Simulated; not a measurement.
An input meant for GaMe2Ph (C₈H₁₁Ga) (charge 0, singlet).

```yaml
crystal:
  periodic: [false, false, false]
  atoms:
    - {symbol: Ga, position_ang: [0.770238, 1.370001, -0.003393]}
    - {symbol: C, position_ang: [2.745930, 1.338421, 0.174266]}
    - {symbol: H, position_ang: [3.192222, 0.538323, -0.451591]}
    - {symbol: H, position_ang: [3.020673, 1.115802, 1.227837]}
    - {symbol: H, position_ang: [3.211263, 2.305787, -0.099233]}
    - {symbol: C, position_ang: [-0.284057, 3.040882, -0.183824]}
    - {symbol: H, position_ang: [-1.186241, 3.016786, 0.461683]}
    - {symbol: H, position_ang: [-0.639516, 3.144189, -1.231622]}
    - {symbol: H, position_ang: [0.306833, 3.944421, 0.064205]}
    - {symbol: C, position_ang: [-0.198382, -0.352381, 0.001366]}
    - {symbol: C, position_ang: [-1.598850, -0.405673, -0.195702]}
    - {symbol: C, position_ang: [-2.290283, -1.627799, -0.197957]}
    - {symbol: C, position_ang: [-1.589405, -2.828024, 0.005809]}
    - {symbol: C, position_ang: [-0.199320, -2.801971, 0.206481]}
    - {symbol: C, position_ang: [0.484691, -1.575690, 0.201122]}
    - {symbol: H, position_ang: [-2.164948, 0.528543, -0.350410]}
    - {symbol: H, position_ang: [-3.380719, -1.647252, -0.354925]}
    - {symbol: H, position_ang: [-2.129016, -3.788378, 0.007453]}
    - {symbol: H, position_ang: [0.351381, -3.742956, 0.365639]}
    - {symbol: H, position_ang: [1.577485, -1.573032, 0.352786]}
basis:
  gaussian: {orbitals: "6-31G*"}
hamiltonian: {xc: {name: HF}}
correlation: {method: mp2, frozen_orbitals: {Ga: 0}}
scf: {lower_state_search: light}
output: {forces: true}
```

```sh
$ dft run in.yaml --threads 2 --pin off --events-out ev --progress --plain --max-ram 32768MiB --backend cuda --devices 0, --max-vram 18GiB
```

It prints (some lines left out):

```
Functional definition: HF
Error: "frozen_orbitals" has no count for C
```

In this input frozen orbitals are typed for one element alone, and the program wants a count for each (the count typed has to fit that element's core, too). The input was rejected before any iteration.

Time and hardware: the run behind this (20 atoms in its input) lasted 3.8 s of wall time on one NVIDIA H100 GPU, with 2 threads of AMD EPYC 7R13. The host and GPU were shared with other jobs. The program was a development build.
